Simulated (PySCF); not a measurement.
rubidium atom (Rb), doublet (core potentials on Rb); PySCF with B3LYP/def2-SVP, IEF-PCM(water).

Starting point, a job that works:

Here is a job for PySCF.
```python
from pyscf import gto, scf, dft, solvent

mol = gto.M(
    atom='''
Rb    0.00000000    0.00000000    0.00000000
''',
    basis='def2-svp',
    ecp={'Rb': 'def2-svp'},
    spin=1,
    verbose=3,
)

mf = dft.UKS(mol)
mf.xc = 'b3lyp'
mf = mf.PCM()
mf.with_solvent.method = 'IEF-PCM'
mf.with_solvent.eps = 78.3553
mf.kernel()
```

It converges to -24.09829 Eh.

Edit:
```diff
 mf.with_solvent.method = 'IEF-PCM'
-mf.with_solvent.eps = 78.3553
+mf.with_solvent.eps = 1.78
 mf.kernel()
```

Question: What happens when this is run?

Answer: The optical dielectric constant of water was typed for the static one. The run ends without an error and gives nearly the same energy, 27.3 µEh from the correct input's -24.09829 Eh.

Edit:
```diff
 mf.xc = 'b3lyp'
-mf = mf.PCM()
-mf.with_solvent.method = 'IEF-PCM'
-mf.with_solvent.eps = 78.3553
+mf.PCM()
 mf.kernel()
```

Question: Predict the outcome of the edited job.

Answer: mf.PCM() returns a new object, which wasn't kept. The run ends without an error and gives nearly the same energy, 48.8 µEh from the correct input's -24.09829 Eh.

Edit:
```diff
 mf = mf.PCM()
-mf.with_solvent.method = 'IEF-PCM'
+mf.with_solvent.method = 'IEFPCM-SMD'
 mf.with_solvent.eps = 78.3553
```

Question: What does the program do after this edit?

Answer: The model's name is misspelt. The run stops with an error: `RuntimeError: Unknown implicit solvent model: IEFPCM-SMD`.
